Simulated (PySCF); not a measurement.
Input for PySCF:
```python
from pyscf import gto, scf, dft

mol = gto.M(
    atom='''
Sb    0.00091529    0.04574701    0.00212934
H    -1.22925300   -1.14346040   -0.03197396
H     1.18257339   -1.18963699   -0.07662236
''',
    basis='def2-svpd',
    ecp={'Sb': 'def2-svpd'},
    charge=1,
    verbose=4,
)

mf = dft.RKS(mol)
mf.xc = 'bhandhlyp'
mf = mf.density_fit(auxbasis='def2-universal-jkfit')
mf.kernel()
```

Question: What does this run give for the HOMO-LUMO gap, HOMO energy, total energy, Mulliken (on the basis functions themselves) charges in atom order, number of basis functions, nuclear repulsion energy?

Answer: 
| Property | Value |
|---|---|
| HOMO-LUMO gap | 5.83 eV |
| HOMO energy | -16.00 eV |
| total energy | -241.0249 Eh |
| Mulliken (on the basis functions themselves) charges in atom order | Sb1 0.93, H2 0.04, H3 0.04 |
| number of basis functions | 48 |
| nuclear repulsion energy | 14.4433 Eh |
